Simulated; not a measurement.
Values are calculated unless marked as measured or tabulated.
Dy2+, configuration [Kr] 4d10 4f10 5s2 5p5 6s1 (not the ground configuration).

Level of theory: scalar-relativistic Kohn-Sham, PBEsol, spin-polarised, spherical densities, finite nucleus; open shells are filled with parallel spins first (spin-orbit coupling, left out, can overturn this in heavy ions); Fermi nuclear charge, rms radius 5.2218 fm (a radial shooting solver on a logarithmic mesh with Libxc functionals).

Energy parts (eV):
total: -330637.43
kinetic: 356621.12
electron-nucleus: -807996.62
Hartree: 127773.56
exchange-correlation: -7035.49

Orbitals (lengths in bohr, moments of r in powers of bohr):
orbital  occ.  eigenvalue (eV)      <r^4>   <1/r>
1s up       1        -53648.54  9.926e-07   74.53
1s down     1        -53648.45  9.926e-07   74.53
2s up       1        -8950.449  0.0001561   17.32
2s down     1        -8950.354  0.0001560   17.32
2p up       3        -7945.898  0.0001175   16.09
2p down     3        -7945.794  0.0001175   16.09
3s up       1        -2007.380   0.005972   6.371
3s down     1        -2005.743   0.005960   6.375
3p up       3        -1698.901   0.006280   5.973
3p down     3        -1697.264   0.006265   5.977
3d up       5        -1301.570   0.004967   5.666
3d down     5        -1300.297   0.004949   5.670
4s up       1        -413.5728     0.1467   2.688
4s down     1        -410.0300     0.1467   2.687
4p up       3        -312.0276     0.1937   2.464
4p down     3        -308.5140     0.1937   2.463
4d up       5        -173.7026     0.3060   2.171
4d down     5        -170.1964     0.3069   2.170
4f up       7         -23.8084      2.477   1.580
4f down     3         -20.4509      2.879   1.563
5s up       1         -69.3262      5.081   1.032
5s down     1         -66.6158      5.233   1.024
5p up       3         -45.0481      9.983  0.8700
5p down     2         -42.6875      10.39  0.8603
6s up       1         -17.0796      191.0  0.3943
6s down     0         -15.5183      198.5  0.3911

The highest occupied level is 6s up at -17.080 eV. The density falls to 0.001 e/bohr^3 at r = 4.18 bohr. The electron density at the nucleus is 7.766e+05 e/bohr^3 (large components only).

Time and hardware: the calculation behind this took 0.35 s on one thread (processor not recorded).
